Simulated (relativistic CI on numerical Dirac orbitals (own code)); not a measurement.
**Electric-dipole lines of Mc¹⁰¹⁺**

These numbers are calculated, not measured: Dirac-Coulomb-Breit CI, orbitals from a KLI potential per configuration, QED by a radiative potential, unscaled Slater integrals (own radial code, finite nucleus).

Configurations in the expansion (outside the closed core [Ne]): 3s2 3p2, 3s2 3p 3d, 3s 3p3, 3s2 3d2, 3p4, 3s 3p2 3d, 3p2 3d2, 3s 3p 3d2, 3p3 3d, 3s2 3d 4s, 3s2 3p 4s, 3s2 3d 4p, 3s2 3p 4p, 3s 3p 3d 4s, 3s2 3p 4d, 3s2 3p 4f. Levels of other configurations are missing.

| λ vac (nm) | Lower | Upper | A (s⁻¹) | log gf | S velocity/length |
| --- | --- | --- | --- | --- | --- |
| 0.15108 | 3s2 3p2 3P_1 [2] | 3s2 3p 4d 3P°_2 [157] | 6.98e+14 | 0.08 | 0.98 |
| 0.15130 | 3s2 3p2 1D_2 [3] | 3s2 3p 4d 3F°_3 [158] | 7.70e+14 | 0.27 | 0.98 |
| 0.15657 | 3s2 3p 3d 3F°_2 [6] | 3s2 3p 4f 3G_3 [164] | 1.61e+15 | 0.62 | 0.98 |
| 0.15830 | 3s2 3p 3d 3D°_1 [7] | 3s2 3p 4f 3F_2 [165] | 1.07e+15 | 0.30 | 0.98 |
| 0.16789 | 3s2 3p 3d 3P°_2 [10] | 3s2 3p 4f 3D_3 [174] | 1.54e+15 | 0.66 | 0.98 |
| 0.16795 | 3s2 3p 3d 3F°_3 [11] | 3s2 3p 4f 3G_4 [175] | 1.63e+15 | 0.79 | 0.98 |
| 0.19919 | 3s2 3p2 1D_2 [3] | 3s2 3p 4s 3P°_1 [118] | 4.72e+14 | -0.07 | 0.96 |
| 0.30881 | 3s2 3p 3d 3F°_2 [6] | 3s2 3d2 3F_2 [42] | 1.89e+14 | 0.13 | 1.00 |
| 0.31088 | 3s 3p3 3P°_2 [4] | 3s 3p2 3d 3F_2 [39] | 1.21e+14 | -0.06 | 1.01 |
| 0.31200 | 3s2 3p 3d 3P°_2 [10] | 3s2 3d2 3P_1 [78] | 3.77e+14 | 0.22 | 0.98 |
| 0.31216 | 3s 3p2 3d 3D_1 [8] | 3s 3p 3d2 3D°_1 [56] | 3.40e+14 | 0.17 | 1.00 |
| 0.31238 | 3s2 3p2 3P_0 [1] | 3s2 3p 3d 3D°_1 [7] | 4.61e+14 | 0.31 | 1.02 |
| 0.31243 | 3s 3p2 3d 3D_2 [13] | 3s 3p 3d2 3D°_1 [99] | 4.12e+14 | 0.26 | 0.97 |
| 0.31250 | 3s2 3p2 3P_1 [2] | 3s2 3p 3d 3D°_2 [25] | 1.30e+14 | -0.02 | 1.02 |
| 0.31262 | 3s2 3p2 3P_1 [2] | 3s2 3p 3d 3P°_1 [23] | 3.92e+14 | 0.24 | 1.01 |
| 0.31267 | 3s 3p2 3d 3D_2 [9] | 3s 3p 3d2 3D°_2 [57] | 4.02e+14 | 0.47 | 1.00 |
| 0.31273 | 3s2 3p 3d 3P°_2 [10] | 3s2 3d2 3P_2 [77] | 3.01e+14 | 0.34 | 1.00 |
| 0.31291 | 3s2 3p 3d 3D°_1 [7] | 3s2 3d2 3P_0 [43] | 7.66e+14 | 0.05 | 0.98 |
| 0.31320 | 3s 3p3 1P°_1 [5] | 3s 3p2 3d 3D_1 [40] | 4.46e+14 | 0.29 | 1.01 |
| 0.31340 | 3s 3p2 3d 3G_4 [30] | 3s 3p 3d2 3F°_4 [153] | 2.51e+14 | 0.52 | 1.01 |
| 0.31341 | 3s2 3p 3d 3F°_3 [11] | 3s2 3d2 1G_4 [76] | 3.33e+14 | 0.65 | 1.01 |
| 0.31350 | 3s2 3p2 1D_2 [3] | 3s2 3p 3d 3D°_2 [25] | 3.74e+14 | 0.44 | 1.01 |
| 0.31369 | 3s 3p2 3d 3D_3 [12] | 3s 3p 3d2 3F°_4 [96] | 3.56e+14 | 0.67 | 1.03 |
| 0.31385 | 3s 3p3 3P°_2 [4] | 3s 3p2 3d 3D_2 [38] | 2.68e+14 | 0.30 | 1.03 |
| 0.31387 | 3s 3p3 1P°_1 [5] | 3s 3p2 3d 3F_2 [39] | 1.22e+14 | -0.04 | 1.03 |
| 0.31396 | 3s2 3p 3d 3P°_2 [10] | 3s2 3d2 3F_3 [75] | 1.35e+14 | 0.14 | 1.01 |
| 0.31416 | 3s 3p2 3d 3D_2 [13] | 3s 3p 3d2 3G°_3 [98] | 2.78e+14 | 0.46 | 1.03 |
| 0.31426 | 3s 3p2 3d 3D_2 [13] | 3s 3p 3d2 3D°_2 [97] | 2.92e+14 | 0.33 | 1.00 |
| 0.31440 | 3s2 3p 3d 3F°_3 [11] | 3s2 3d2 3F_3 [75] | 2.61e+14 | 0.43 | 1.00 |
| 0.31470 | 3s 3p2 3d 3D_3 [12] | 3s 3p 3d2 5D°_3 [94] | 2.66e+14 | 0.44 | 1.01 |
| 0.31484 | 3s 3p3 3P°_2 [4] | 3s 3p2 3d 3D_3 [36] | 1.06e+14 | 0.04 | 1.04 |
| 0.31540 | 3s2 3p2 1D_2 [3] | 3s2 3p 3d 3F°_3 [22] | 2.00e+14 | 0.32 | 1.02 |
| 0.31601 | 3s 3p3 3P°_2 [4] | 3s 3p2 3d 1F_3 [34] | 1.07e+14 | 0.05 | 1.03 |
| 0.31667 | 3s2 3p 3d 3D°_1 [7] | 3s2 3d2 3F_2 [42] | 5.09e+14 | 0.58 | 1.02 |
| 0.31779 | 3s2 3p 3d 3F°_4 [44] | 3s 3p2 3d 3F_4 [173] | 2.80e+14 | 0.58 | 0.99 |
| 0.31827 | 3s2 3p 3d 3F°_3 [11] | 3s 3p2 3d 3D_2 [73] | 1.93e+14 | 0.17 | 0.97 |
| 0.31856 | 3s2 3p 3d 3D°_2 [25] | 3s 3p2 3d 3F_2 [139] | 4.22e+14 | 0.51 | 1.00 |
| 0.31862 | 3s2 3p2 1D_2 [3] | 3s 3p3 3P°_1 [21] | 2.41e+14 | 0.04 | 1.01 |
| 0.31869 | 3s2 3p 3d 3F°_2 [6] | 3s 3p2 3d 3D_3 [36] | 1.26e+14 | 0.13 | 1.01 |
| 0.31875 | 3s 3p2 3d 3D_2 [9] | 3p3 3d 3F°_3 [53] | 2.42e+14 | 0.41 | 1.04 |
| 0.31919 | 3s2 3p 3d 3F°_3 [22] | 3s 3p2 3d 3F_3 [135] | 3.17e+14 | 0.53 | 0.99 |
| 0.31989 | 3s2 3p 3d 3F°_2 [6] | 3s 3p2 3d 1F_3 [34] | 1.33e+14 | 0.15 | 1.00 |
| 0.32182 | 3s2 3p2 3P_2 [14] | 3s 3p3 3P°_2 [124] | 2.02e+14 | 0.20 | 1.01 |
| 0.32188 | 3s2 3d2 3F_2 [42] | 3s 3p 3d2 3G°_3 [162] | 5.45e+14 | 0.77 | 1.04 |
| 0.32206 | 3s2 3p 3d 3P°_2 [10] | 3s 3p2 3d 3D_3 [66] | 1.19e+14 | 0.11 | 1.00 |

Terms are leading LS components. Brackets give the number of a level in order of energy, since labels repeat. The list gives strong lines, with weight on those to low levels, among the lowest 200 of 436 levels, so that lines to higher ones, which can be the strongest, are missing. Levels whose partners in the same complex of configurations lie outside the list can be far off, and so can their lines. Rates are taken at the computed energies, electric ones in the length gauge. A velocity-to-length ratio far from 1 marks an uncertain rate.

At this charge energies of transitions that change n are usually good to better than 1 %, and those within a shell (Δn = 0) to a few per cent.

Task: From the table, what is the radiative lifetime of 3s2 3d2 3F_2?

Result: The listed rates from this level add up to about 6.99e+14 s⁻¹, 99 % of its decay; with all channels τ = 1.42e-15 s.

LS names give the leading component of a level, which can be under half, so a name can repeat, a term be missing and a line seem to break the LS rules.

Run time: the calculation behind this took 0.71 s of wall time on one thread (processor not recorded).
